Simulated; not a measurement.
One change: `CC(=N)C[SiH3]` becomes `CC(=N)N`.

PBE0-D4/def2-TZVP geometries, multiplicity 1. Each molecule was computed in one conformer, which needn't be the lowest.

```tsv
property	`CC(=N)C[SiH3]`
LUMO energy (PBE/def2-TZVPP) / eV	-1.10
HOMO–LUMO gap (PBE/def2-TZVPP) / eV	4.83
LUMO energy (PBE0/def2-TZVPP) / eV	-0.02
HOMO energy (ωB97M-V/def2-TZVPP) / eV	-9.86
size of the dipole moment (PBE/def2-TZVPP) / D	2.25
HOMO–LUMO gap (PBE0/def2-TZVPP) / eV	7.43
```

(1) Give the same properties after the change, and the shifts. (Best estimate.)

## Answers

(1) The calculation gave: 
```
                                      property  `CC(=N)N`  shift
             LUMO energy (PBE/def2-TZVPP) / eV      -0.19   0.91
           HOMO–LUMO gap (PBE/def2-TZVPP) / eV       5.48   0.65
            LUMO energy (PBE0/def2-TZVPP) / eV       0.71   0.73
         HOMO energy (ωB97M-V/def2-TZVPP) / eV      -9.28   0.58
size of the dipole moment (PBE/def2-TZVPP) / D       3.30   1.05
          HOMO–LUMO gap (PBE0/def2-TZVPP) / eV       7.69   0.26
```

With PBE0 the HOMO rises by 0.47 eV and the LUMO rises by 0.73 eV, so the gap widens by about 0.26 eV. PBE moves the HOMO by 0.26 eV and ωB97M-V by 0.58 eV. Dipoles are sizes alone; their direction can turn.

Positive LUMOs are unbound, so they and the gaps depend on the basis.

Wall times of runs on species here (10 to 14 atoms): PBE0-D4/def2-TZVPP single point (2 runs), 3 to 5.5 s each on 2 to 4 threads; B97M-V/def2-TZVPP single point, 11 s on 2 threads; PBE0-D4/def2-TZVP relaxation (2 runs), 28 to 47 s each on 2 to 4 threads; PBE0-D4/def2-TZVP vibrational analysis, 2.1 min on 2 threads. The processor was Arm Neoverse V1. The hosts were shared with other jobs. The program was a development build.
